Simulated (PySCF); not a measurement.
Unrelated species, one level of theory. Computed with PySCF 2.14.0, density-fitted response routines, TDDFT CAM-B3LYP/def2-SVPD, vertical, gas phase, core orbitals frozen in the response. Geometries: GFN2-xTB; one conformer of each isolated species. Triplets are in the Tamm–Dancoff approximation.

Question: Rank by computed S1–T1 gap, highest first.
A. `F[C@@H]1[Si@H]([C@@H]1C#N)C#C`
B. `C[Si@H](F)N[SiH2]CF`
C. `O=C[Si@@H](CF)[C@@H](C)F`
D. `C=CS[Si@@H](S)N[SiH3]`

Answer: D (1.62 eV), A (1.19 eV), C (0.68 eV), B (0.34 eV).

```
                      SMILES  S1−T1 (eV)  S1 (eV)  T1 (eV)    S1 mainly    T1 mainly  f(S1)
       C=CS[Si@@H](S)N[SiH3]        1.62     5.60     3.98  H→L+2 (65%)  H→L+1 (48%)  0.004
C#C[Si@H]1[C@H](C#N)[C@@H]1F        1.19     5.52     4.33  H→L+1 (57%)    H→L (86%)  0.045
    C[C@@H](F)[Si@@H](C=O)CF        0.68     3.19     2.50    H→L (95%)    H→L (95%)  0.001
         C[Si@H](F)N[SiH2]CF        0.34     6.64     6.29    H→L (86%)    H→L (81%)  0.009
```

H and L stand for HOMO and LUMO. For `C=CS[Si@@H](S)N[SiH3]` and `C#C[Si@H]1[C@H](C#N)[C@@H]1F` the leading configurations of S1 and T1 differ. Singlets come from full response and triplets from the Tamm–Dancoff approximation.

Without π bonds the low states are Rydberg-like; a valence basis with one diffuse set may place them up to an eV too high.

Run times: 4 timed runs behind this (TDDFT CAM-B3LYP/def2-SVPD; inputs of 12 to 16 atoms) took 71 s to 1.9 min of wall time each, on one thread of Arm Neoverse N1. The hosts were shared with other jobs.
